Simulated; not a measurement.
Lr CI, 3 electrons, occupied as [He] 2s1.

Calculated with a radial shooting solver on a logarithmic mesh with Libxc functionals: non-relativistic Kohn-Sham, r2SCAN, spin-polarised, spherical densities, point nucleus; open shells are filled with parallel spins first (spin-orbit coupling, left out, can overturn this in heavy ions); meta-GGA in the generalised Kohn-Sham scheme; relativity is left out, which matters for an element this heavy.

Energy parts (Ry):
| part | energy |
|---|---|
| total | -23659.9047 |
| kinetic | 23659.7779 |
| electron-nucleus | -47529.3022 |
| Hartree | 357.2620 |
| exchange-correlation | -147.6424 |

Orbitals (lengths in bohr, moments of r in powers of bohr):
| orbital | occ. | eigenvalue (Ry) | <r> | <r^4> | <1/r> |
|---|---|---|---|---|---|
| 1s up | 1 | -10397.46 | 0.01462 | 2.041e-07 | 102.7 |
| 1s down | 1 | -10395.51 | 0.01462 | 2.038e-07 | 102.7 |
| 2s up | 1 | -2560.285 | 0.05896 | 0.00002688 | 25.39 |

The highest occupied level is 2s up at -34834 eV. For comparison, the ionisation energy in NIST's Atomic Spectra Database is 43759 eV (theoretical). In exact Kohn-Sham theory the highest level is minus the ionisation energy, but local and semilocal functionals leave it too shallow, through self-interaction and a potential that decays too fast; potentials with the right tail come closer. Virial ratio -V/T = 2.00001.

Time and hardware: the calculation behind this needed 0.03 s of wall time on one thread (processor not recorded).
